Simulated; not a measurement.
Atomisation energy of silicon compounds with O, N or halogens, in kcal/mol, species as SMILES. Terms: non-relativistic; no spin-orbit coupling; open shells spin-unrestricted; valence correlation only; atomisation electronic, to ground-state atoms. CBS marks a two-point X^-3 extrapolation of the correlation energy; Hartree-Fock from the larger set. Ab initio and DFT rows: single points at B3LYP-D3(BJ) geometries.

CCSD(T)/CBS(aug-cc-pV(T+d)Z,aug-cc-pV(Q+d)Z) is a level with limits of its own, not a measurement.

The rows were drawn at random among computed neutral closed-shell members with both values; the withheld row is one of them. Species whose geometry shows other bonds than their SMILES are left out. No case is left out for the size of its miss. Left out are saddle points of the reference geometry, anions that the best level run finds unbound, excited spin states, species near biochemistry, 298 K rows of species without real B3LYP wavenumbers, cases with under five habitual levels, runs that failed or that the program found above a lower state of the same kind, table entries that another table contradicts, and a share of species set aside by lot. Sets whose x spans too little, or whose line has r² under 0.6, are not shown. A multiple bond counts once.

| species | bonds (x) | HF/STO-3G | CCSD(T)/CBS(aug-cc-pV(T+d)Z,aug-cc-pV(Q+d)Z) | second minus first (y) |
|---|---|---|---|---|
| F[SiH2][SiH2]F | 7 | 546.7 | 648.7 | 102.0 |
| N[Si](N)(O)N | 11 | 700.8 | 1066.4 | 365.6 |
| [SiH3][Si](Cl)(Cl)Cl [trichloro(silyl)silane] | 7 | 574.6 | 587.3 | 12.7 |
| F[SiH2][SiH](F)F | 7 | 522.4 | 711.9 | 189.5 |
| O[Si](O)(O)N | 9 | 575.1 | 958.6 | 383.5 |

Q: Fit the last column to a straight line in the number of bonds, and use it to estimate the value at CCSD(T)/CBS(aug-cc-pV(T+d)Z,aug-cc-pV(Q+d)Z) for [SiH2]([SiH2]N)N, which has 11 bonds and 790.7 kcal/mol at HF/STO-3G.

A: Means: x 8.200, y 210.660. Sums about the means: Sxx 12.8, Sxy 965.44. Slope b = Sxy/Sxx = 75.43, intercept a = mean y - b·mean x = -407.87; the rows scatter about the line by 80.63 (root mean square), r² = 0.69. A constant correction, the mean of y, would give 1001.4 kcal/mol. Correction a + b·11 = 421.86 kcal/mol. Prediction for [SiH2]([SiH2]N)N: 1212.6 kcal/mol. The value at CCSD(T)/CBS(aug-cc-pV(T+d)Z,aug-cc-pV(Q+d)Z) is 921.9 kcal/mol, so the fit misses by +290.7 kcal/mol, against -131.2 kcal/mol without it. The fit fails here, though the species is of the same class: the number of bonds alone does not set the correction, which runs from 12.7 to 189.5 kcal/mol among the rows with 7 bonds.
